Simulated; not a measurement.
Start from `BN1C[SiH2]1` and change one atom or group to get `PN1C[SiH2]1`.

PBE0-D4/def2-TZVP geometries, multiplicity 1. Each molecule was computed in one conformer, which needn't be the lowest.

```json
{"property": "HOMO energy (PBE0/def2-TZVPP) / eV", "`BN1C[SiH2]1`": "-8.04"}
{"property": "LUMO energy (B3LYP/def2-TZVPP) / eV", "`BN1C[SiH2]1`": "-0.65"}
{"property": "ideal-gas entropy at 298 K and 1 bar (rigid rotor, harmonic PBE0-D4/def2-TZVP) / J/(mol·K)", "`BN1C[SiH2]1`": "300"}
{"property": "HOMO–LUMO gap (B3LYP/def2-TZVPP) / eV", "`BN1C[SiH2]1`": "7.14"}
{"property": "LUMO energy (ωB97M-V/def2-TZVPP) / eV", "`BN1C[SiH2]1`": "1.29"}
{"property": "HOMO–LUMO gap (PBE/def2-TZVPP) / eV", "`BN1C[SiH2]1`": "5.52"}
```

Problem. What does the change do to each property? (Best estimate.)

Solution. The calculation gave: 
```json
{"property": "HOMO energy (PBE0/def2-TZVPP) / eV", "`PN1C[SiH2]1`": "-6.96", "shift": "1.08"}
{"property": "LUMO energy (B3LYP/def2-TZVPP) / eV", "`PN1C[SiH2]1`": "-0.66", "shift": "-0.01"}
{"property": "ideal-gas entropy at 298 K and 1 bar (rigid rotor, harmonic PBE0-D4/def2-TZVP) / J/(mol·K)", "`PN1C[SiH2]1`": "319", "shift": "19"}
{"property": "HOMO–LUMO gap (B3LYP/def2-TZVPP) / eV", "`PN1C[SiH2]1`": "6.09", "shift": "-1.05"}
{"property": "LUMO energy (ωB97M-V/def2-TZVPP) / eV", "`PN1C[SiH2]1`": "1.30", "shift": "0.01"}
{"property": "HOMO–LUMO gap (PBE/def2-TZVPP) / eV", "`PN1C[SiH2]1`": "4.51", "shift": "-1.01"}
```

B3LYP here is the variant with VWN-RPA as its local correlation; programs differ in this.

Positive LUMOs are unbound, so they and the gaps depend on the basis.

Wall-clock times of runs on species here (10 atoms): PBE0-D4/def2-TZVPP single point (2 runs), 3.1 to 4.3 s each; B97M-V/def2-TZVPP single point (2 runs), 8.5 to 15 s each; wB97M-V/def2-TZVPP single point (2 runs), 11 to 16 s each; PBE0-D4/def2-TZVP relaxation (2 runs), 24 to 45 s each; PBE0-D4/def2-TZVP vibrational analysis (2 runs), 1.9 to 3.1 min each. They ran on 2 threads of AMD EPYC 7B13 or Arm Neoverse V1. The hosts were shared, so the times are rough. The program was a development build.
